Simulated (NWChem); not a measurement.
```tsv
	SMILES	formula	geometry optimised at
A	N#CO[Si@H](N)F	CH3FN2OSi	PBE0/def2-SVP
B	C1[SiH](N)CO1	C2H7NOSi	PBE0/def2-SVP
C	C(/B(F)N)=C/F	C2H4BF2N	PBE0/def2-SVP
D	C([Si@@H](Cl)F)N	CH5ClFNSi	B3LYP/6-31G* (spherical d)
```

Rank by dipole moment, lowest first, as NWChem gives it at M05-2X/6-31G*. Flexible species stand in one conformer each, which need not be the lowest.

C (1.37 D), D (1.82 D), B (3.29 D), A (6.48 D)
